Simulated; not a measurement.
Results of a calculation; reference values are marked as such.
The rubidium ion Rb4+, configuration [Ar] 3d10 4s2 4p3.

Level of theory: scalar-relativistic Kohn-Sham, LDA (Slater exchange, Perdew-Wang correlation), spin-polarised, spherical densities, finite nucleus; open shells are filled with parallel spins first (spin-orbit coupling, left out, can overturn this in heavy ions); Fermi nuclear charge, rms radius 4.2036 fm (a radial shooting solver on a logarithmic mesh with Libxc functionals).

Energy parts (eV):
| part | energy |
|---|---|
| total | -80901.484 |
| kinetic | 82833.498 |
| electron-nucleus | -193376.234 |
| Hartree | 32241.588 |
| exchange-correlation | -2600.337 |

Orbitals (lengths in bohr, moments of r in powers of bohr):
| orbital | occ. | eigenvalue (eV) | <r^4> | <r> |
|---|---|---|---|---|
| 1s up | 1 | -15063.88 | 0.00001239 | 0.04034 |
| 1s down | 1 | -15063.50 | 0.00001239 | 0.04034 |
| 2s up | 1 | -2058.613 | 0.002411 | 0.1781 |
| 2s down | 1 | -2058.359 | 0.002411 | 0.1781 |
| 2p up | 3 | -1832.784 | 0.001736 | 0.1552 |
| 2p down | 3 | -1832.431 | 0.001736 | 0.1552 |
| 3s up | 1 | -349.5305 | 0.1421 | 0.5113 |
| 3s down | 1 | -349.0405 | 0.1413 | 0.5109 |
| 3p up | 3 | -277.0585 | 0.1657 | 0.5189 |
| 3p down | 3 | -276.5079 | 0.1641 | 0.5183 |
| 3d up | 5 | -156.7012 | 0.2324 | 0.5239 |
| 3d down | 5 | -156.0566 | 0.2259 | 0.5217 |
| 4s up | 1 | -80.1024 | 6.412 | 1.358 |
| 4s down | 1 | -76.6529 | 6.536 | 1.359 |
| 4p up | 3 | -62.1191 | 10.08 | 1.509 |
| 4p down | 0 | -58.7163 | 10.64 | 1.521 |
| 4d up | 0 | -36.5043 | 29.68 | 1.945 |
| 4d down | 0 | -33.7414 | 35.37 | 2.020 |
| 5s up | 0 | -30.3280 | 126.4 | 2.914 |
| 5s down | 0 | -29.2438 | 140.0 | 2.992 |

The highest occupied level is 4p up at -62.119 eV. The electron density at the nucleus is 5.555e+04 e/bohr^3 (large components only).

The run behind this took 0.18 s of wall time on one thread (processor not recorded).
